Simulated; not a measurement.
Results of a calculation; reference values are marked as such.
Br I, 35 electrons, occupied as [Ar] 3d10 4s2 4p5. Code: a radial shooting solver on a logarithmic mesh with Libxc functionals. Model: non-relativistic Kohn-Sham, TPSS, spin-unpolarised, spherical densities, point nucleus; meta-GGA in the generalised Kohn-Sham scheme.

Unscreened Slater integrals over Kohn-Sham orbitals (hartree).

integral      value
F0(4p,4p)   0.43110
F2(4p,4p)   0.22153
F0(4p,4s)   0.47206
G1(4p,4s)   0.30903
F0(4p,3d)   0.56994
F2(4p,3d)   0.10820
G1(4p,3d)  0.035063
G3(4p,3d)  0.032080
F0(4p,3p)   0.57132
F2(4p,3p)   0.10343
G0(4p,3p)  0.024420
G2(4p,3p)  0.028299
F0(4s,4s)   0.52746
F0(4s,3d)   0.67800
G2(4s,3d)  0.053611
F0(4s,3p)   0.68025
G1(4s,3p)  0.043029
F0(3d,3d)    1.5601
F2(3d,3d)   0.74667
F4(3d,3d)   0.46970
F0(3d,3p)    1.5656
F2(3d,3p)   0.75174
G1(3d,3p)   0.90603
G3(3d,3p)   0.56271
F0(3p,3p)    1.5871
F2(3p,3p)   0.79744

Derived for the open shells (J is the average intra-shell exchange parameter used in DFT+U). 4p: J = F2/5 = 0.04431 hartree.

The run behind this took 0.1 s of wall time on one thread (processor not recorded).
